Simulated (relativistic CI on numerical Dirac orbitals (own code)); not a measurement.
# What each ingredient does to the levels of Th XXIX

Base calculation: Dirac-Coulomb-Breit CI, orbitals from a KLI potential per configuration, model QED, unscaled Slater integrals.

CI space (outside the closed core [Kr] 4d10): 4f14.5s2, 4f14.5s.5p, 4f14.5s.5d, 4f14.5s.5f, 4f13.5s2.5p, 4f14.5p.5d, 4f14.5s.5g, 4f13.5s2.5d, 4f14.5p2, 4f13.5p3, 4f13.5p2.5d, 4f14.5d2, 4f13.5p.5d2, 4f13.5d3, 4f14.5f2, 4f13.5p.5f2, 4f13.5d.5f2. Double excitations out of closed p, d and f shells are left out; levels of such configurations are missing from the list, as are those of other unlisted configurations, and high levels can miss mixing partners.

Variants: (1) valence Slater integrals scaled by 0.9; (2) Breit term removed. Shifts of the energy above 4f14.5s2 1S_0, in cm⁻¹, for the lowest level and the first level of each name with at least 55 % of one term (blank where a level changes its place among those of its configuration and J or its character, or is not in the variant):

```csv
Level,Base,Δ(1),Δ(2)
4f14.5s2 1S_0,0,0,0
4f14.5s.5p 3P°_0,452028,+2256,-4210
4f14.5s.5p 3P°_1,489570,-812,-4079
4f14.5s.5p 3P°_2,952325,+1693,+1087
4f14.5p2 3P_0,1035991,-2632,-8345
4f14.5s.5p 1P°_1,1037778,-6842,+1016
4f13.5s2.5p 3D_3,1426612,+237,-11438
4f14.5p2 3P_1,1500000,+471,-3127
4f13.5s2.5p 3G_3,1505024,+66,-8466
4f14.5p2 1D_2,1507149,+923,-3725
4f14.5s.5d 3D_1,1791454,-172,+3125
4f14.5s.5d 3D_2,1807379,-1270,+3211
4f14.5s.5d 3D_3,1883635,-293,+4707
4f13.5s2.5p 3G_5,1924587,+451,-5821
4f13.5s2.5p 3F_4,1948620,-1940,-6026
4f13.5s2.5p 3D_1,1993327,+1340,-3537
4f14.5p2 1S_0,2054964,-5249,+2069
4f14.5p.5d 3F°_2,2271903,+3075,-1041
4f14.5p.5d 3F°_3,2407676,-406,+727
4f13.5s2.5d 3P°_2,2754406,+2267,-4168
4f14.5p.5d 3P°_0,2818326,-2084,+4099
4f14.5p.5d 3P°_1,2825566,-2633,+4245
```

At this charge energies of transitions that change n are usually good to better than 1 %, and those within a shell (Δn = 0) to a few per cent.

Ionisation energy from the two ground configurations alone: base 941.322 eV; Breit term removed 942.227 eV. The NIST ASD value (theoretical) is 970 eV. The gap of more than 2 % comes from missing correlation, or from a tabulated value that is itself an estimate.

LS names give the leading component of a level, which can be under half, so a name can repeat, a term be missing and a line seem to break the LS rules.

Cost: 3 timed runs behind this took 1.7 to 2 s of wall time each, on one thread of Intel Xeon 6975P-C (Granite Rapids). The hosts were shared with other jobs.
